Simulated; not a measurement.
Reactions of C$_{2}$H$_{7}$NSi (`CC(=N)[SiH3]`).

Computed with an electronic-structure code on PBE0-D4/def2-TZVP structures; ΔE is electronic, products minus reactants. CCSD(T)/CBS is the MP2 limit (def2-TZVPP, def2-QZVPP) plus CCSD(T) − MP2 in def2-TZVPP, frozen cores. This one scheme is used for every species, atoms too. Functionals use def2-TZVPP. No spin–orbit coupling; open shells (•) take unrestricted orbitals. Spin–orbit coupling would lower the free atoms: a little for C, Si. One conformer a species, not always the lowest. Close contacts that the SMILES don't draw, and that count in the energies: Si···N 2.31 Å in `C1NC[SiH2]1`.

| reaction | CCSD(T)/CBS(def2) (kJ/mol) |
| --- | --- |
| `CC(=N)[SiH3]` → `[CH2]` (triplet) + `N=C[SiH3]` | 460 |
| `CC(=N)[SiH3]` → 2 C• + 7 H• + N• + Si• | 3959 |
| `CC(=N)[SiH3]` → `C1NC[SiH2]1` | ? |
| `CC(=N)[SiH3]` + `O=C[N]([AlH2])[SiH3]` → `[AlH2][N]([SiH3])[SiH3]` + `CC(=N)C=O` | -35 |
| `CC(=N)[SiH3]` + `S[SiH2]Cl` → `[SiH3]S[SiH2]Cl` + `CC=N` | -76 |
| `CC(=N)[SiH3]` → `N/C=C/[SiH3]` | -14 |
| `CC(=N)[SiH3]` + H₂S → `N=C([SiH3])S` + CH₄ | ? |
| `CC(=N)[SiH3]` + `O[SiH2]O` → `CC(=N)O[SiH2]O` + SiH₄ | -14 |
| `CC(=N)[SiH3]` + NH₃ → `N=C(N)[SiH3]` + CH₄ | -14 |
| `CC(=N)[SiH3]` → `N=CC[SiH3]` | ? |

Q: Fill in the missing values. (Best estimate.)

A: The calculation gave: `CC(=N)[SiH3]` → `C1NC[SiH2]1`: +43.2 kJ/mol; `CC(=N)[SiH3]` + H₂S → `N=C([SiH3])S` + CH₄: -10.6 kJ/mol; `CC(=N)[SiH3]` → `N=CC[SiH3]`: -7.4 kJ/mol.

Largest T1 diagnostic: 0.015, for `O=C[N]([AlH2])[SiH3]`.

Wall times of runs on species here (3 to 13 atoms): PBE0-D4/def2-TZVPP single point (20 runs), 0.25 to 6 s each on 2 to 4 threads, plus one NVIDIA H100 GPU for one of the runs; PBE0-D4/def2-TZVP vibrational analysis (17 runs), 1.7 s to 4.4 min each on 2 to 4 threads. They ran on various AMD EPYC, Arm Neoverse and Intel Xeon processors (where recorded). Some hosts and some GPUs were shared, and the program was a development build.
